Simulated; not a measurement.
Reaction (ligand exchange at the Si–I bond): `I[SiH]1C[SiH2]1` + H₂S → `S[SiH]1C[SiH2]1` + HI

Program: an electronic-structure code. Geometries: PBE0-D4/def2-TZVP. ΔE: electronic, gas phase. CCSD(T)/CBS is the MP2 limit (def2-TZVPP, def2-QZVPP) plus CCSD(T) − MP2 in def2-TZVPP, frozen cores. This one scheme is used for every species. Functionals use def2-TZVPP. Elements past krypton have def2 core potentials. For I outer-core shells are correlated without core-valence functions, which leaves a few kJ/mol of doubt a bond. One conformer a species, not always the lowest.

```csv
species,PBE-QIDH energy (Eh)
`I[SiH]1C[SiH2]1`,-917.23434
H₂S,-399.17744
`S[SiH]1C[SiH2]1`,-1018.23454
HI,-298.16577
```

Work out ΔE.

ΔE = (-1018.23454) + (-298.16577) − (-917.23434) − (-399.17744) = 0.01147 Eh = +30.1 kJ/mol. CCSD(T)/CBS gives +32.8 kJ/mol.

What do rigid-rotor, harmonic-oscillator terms from PBE0-D4/def2-TZVP frequencies (298.15 K, 1 bar) make of the CCSD(T)/CBS value? (Estimate.)

The program gave: ΔZPE = -2.7 kJ/mol, ΔH = +29.9 kJ/mol, ΔS = -9 J/(mol·K), ΔG = +32.5 kJ/mol.

Largest T1 diagnostic among the species: 0.012.

At CCSD(T), def2-SVP lies −7.1 kJ/mol from the extrapolated value and def2-TZVPP −5.9 kJ/mol. Leaving LDA and LC-ωPBE aside and taking each functional with its dispersion term where it has one, the values, not all of them listed here, spread over 8.9 kJ/mol, from B97M-V to BHLYP-D4. LDA lies −3.2 kJ/mol from PBE without D4.

Wall times of runs on species here (2 to 10 atoms): PBE0-D4/def2-TZVPP single point (4 runs), 0.25 to 4.5 s each; BHLYP-D4/def2-TZVPP single point (4 runs), 0.35 to 75 s each; PBE0-D4/def2-TZVP relaxation (4 runs), 0.6 to 40 s each; CCSD(T)/def2-TZVPP single point (4 runs), 0.3 s to 4.6 min each. They ran on 2 to 4 threads of AMD EPYC 7B13 or Arm Neoverse V2 (where recorded). Some hosts were shared with other jobs. The program was a development build.
